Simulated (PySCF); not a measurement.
Computed structure and properties of [Lr(H2CO)]3+

System: [Lr(H2CO)]3+ (singlet); start: template (C2v). Method: PySCF 2.14.0, RKS PBE0, Lr Stuttgart RSC 1997 with ECP60, O def2-SVP, C def2-SVP, H def2-SVP; non-relativistic Hamiltonian with scalar-relativistic core potentials where named; density fitting; no spin-orbit coupling.

Input of the relaxation:

```python
mol = gto.M(atom='''
Lr     0.00000     0.00000    -0.31054
O      0.00000     0.00000     2.10346
C      0.00000     0.00000     3.32346
H      0.94000    -0.00000     3.90346
H     -0.94000     0.00000     3.90346''',
    basis={'Lr': 'Stuttgart RSC 1997', 'O': 'def2-SVP', 'C': 'def2-SVP', 'H': 'def2-SVP'},
    ecp={'Lr': 'Stuttgart RSC 1997'},
    charge=3, spin=0)
mf = dft.RKS(mol, xc='PBE0')
mf.grids.atom_grid = (50, 194)  # f atoms: unpruned, at least (60, 302)
mf = mf.density_fit()  # fitting sets: Lr AutoAux, O def2-universal-JKFIT, C def2-universal-JKFIT, H def2-universal-JKFIT
mf.conv_tol = 1e-08; mf.max_cycle = 55
mf.kernel(dm0)  # dm0: converged density of the start geometry
# quasi-Newton relaxation in Cartesian coordinates to a largest gradient under 0.00045 Eh/bohr, steps kept in the point group
```

Run from Python with OMP_NUM_THREADS=2; the lines above give its settings. Where DIIS fails, smearing, a level shift and second-order steps follow.
It took 50 s on 2 threads of Arm Neoverse V1, on a shared host, from the converged density of the start.

Course of the relaxation:

| step | energy above end (eV) | largest force component within the symmetry (eV/Å) |
| --- | --- | --- |
| 0 | 0.9109 | 5.352 |
| 1 | 0.2712 | 2.505 |
| 2 | 0.0578 | 1.258 |
| 3 | 0.0093 | 0.827 |
| 4 | 0.0002 | 0.088 |
| 5 | 0.0000 | 0.008 |
| 6 | 0.0000 | 0.000 |

Relaxed geometry (C2v):

```xyz
5

Lr    0.0000    0.0000   -0.0186
O     0.0000    0.0000    2.0113
C     0.0000    0.0000    3.2830
H     0.9733    0.0000    3.8238
H    -0.9733    0.0000    3.8238
```

```json
{"contact": "Lr1–O2 (H2CO)", "Å": "2.030"}
```

On the finer grid (75, 302):

```
HOMO                                                          : -25.57 eV
LUMO                                                          : -20.58 eV
Dipole about the centre of mass                               : 7.25 D
Set of Mulliken populations of Lr1 outside the core potential : s 4.09, p 12.06, d 10.38, f 14.03
D3(BJ) dispersion energy (not in the energies)                : -0.075 eV
```

```tsv
atom	Mulliken (e)	Löwdin (e)	spin (e)
Lr1	2.45	2.16	0.00
O2	-0.40	-0.02	0.00
C3	0.41	0.58	0.00
H4	0.27	0.14	0.00
H5	0.27	0.14	0.00
```

On the grid (50, 194), as all that follows. Harmonic modes: a minimum; lowest 254 cm⁻¹ (negative: unstable), highest 3166 cm⁻¹, zero-point energy 0.780 eV.

Taking off one H2CO (charge 0, singlet; the rest: singlet) in vacuum, both parts rigid, costs 6.90 eV; the small basis without counterpoise inflates it. Parting with an electron moved from the ligand to the metal can be far cheaper, even downhill.

Rigid scan of H2CO along the line from its metal:

| distance to O2 (Å) | energy (eV) |
| --- | --- |
| 1.73 | 1.549 |
| 1.83 | 0.579 |
| 1.93 | 0.123 |
| 2.03 | 0.000 |
| 2.13 | 0.090 |
| 2.23 | 0.309 |
| 2.43 | 0.936 |

One start shape was tried, so this needn't be the lowest isomer.

No other spin state of this charge was computed.
